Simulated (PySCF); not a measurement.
**[Lr(OH)2]+ at several levels of theory**

Computed with PySCF 2.14.0 (density fitting, no spin-orbit coupling) at the geometry relaxed with PBE0:

```xyz
5
[Lr(OH)2]+ (singlet)
Lr    0.0000    0.0000   -0.5589
O     1.5885   -0.0355    0.5427
H     2.2023   -0.0494    1.2812
O    -1.5885    0.0355    0.5427
H    -2.2023    0.0494    1.2812
```

| level | basis | state | HOMO (eV) | gap (eV) | charge on Lr1 (e) | population of f-type functions on Lr1 (core shells left out) | dipole about the centre of mass (D) | largest force component (eV/Å) |
| --- | --- | --- | --- | --- | --- | --- | --- | --- |
| PBE0 | Lr Stuttgart RSC 1997 with ECP60, O def2-SVP, H def2-SVP | singlet | -13.74 | 5.86 | 1.35 | 14.10 | 1.91 | 0.01 |
| CAM-B3LYP | the same | singlet | -15.19 | 8.02 | 1.30 | 14.11 | 1.97 | 0.15 |
| TPSS | the same | singlet | -12.18 | 3.69 | 1.26 | 14.09 | 1.63 | 0.39 |

Charges are Mulliken's, which hang on the basis. The relaxation used the grid (50, 194), these runs (75, 302) or, all-electron (x2c bases, spin-free X2C Hamiltonian), (99, 590).

Question: What does PBE0 with Lr Stuttgart RSC 1997 with ECP60, O def2-TZVP, H def2-TZVP give here?

Answer: state singlet, HOMO (eV) -13.72, gap (eV) 5.82, charge on Lr1 (e) 1.73, population of f-type functions on Lr1 (core shells left out) 14.03, dipole about the centre of mass (D) 2.00, largest force component (eV/Å) 0.17. Time: 27 s on 2 threads of Arm Neoverse V1, with other jobs on the host, from free ions and atoms.

In the first row's basis the gap widens with exact exchange: 3.7 eV for TPSS (none); 5.9 eV for PBE0 (a fixed share); 8.0 eV for CAM-B3LYP (rising or full at long range).

No other spin state of this charge was computed.
